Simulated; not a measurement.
All-electron atom: the phosphorus ion P3+ in [He] 2s1 2p6 3s2 3d1 (not the ground configuration).

All-electron calculation, scalar-relativistic Kohn-Sham, PBE, spin-unpolarised, spherical densities, point nucleus. Program: a radial shooting solver on a logarithmic mesh with Libxc functionals.

Energy parts (hartree):
part                      energy
total                 -332.39562
kinetic                333.51561
electron-nucleus      -770.39806
Hartree                125.43341
exchange-correlation   -20.94657

Orbitals (lengths in bohr, moments of r in powers of bohr; r(90%) holds 90 % of the orbital's charge):
orbital  occ.  eigenvalue (hartree)    <r^2>     <r>  r(90%)
1s          2             -79.29925  0.01442  0.1035   0.185
2s          1              -8.62475   0.3052  0.5070   0.792
2p          6              -6.85372   0.2710  0.4666   0.774
3s          2              -1.87800    2.814   1.570    2.32
3d          1              -0.93169    4.491   1.948    3.06

The highest occupied level is 3d at -25.353 eV. Summed over all electrons, <r^2> = 12.08 bohr^2, which gives a Langevin (diamagnetic) susceptibility term of -9.57 x 10^-6 cm^3/mol. The density falls to 0.001 e/bohr^3 at r = 3.35 bohr.

Cost: the run behind this needed 0.05 s of wall time on one thread (processor not recorded).
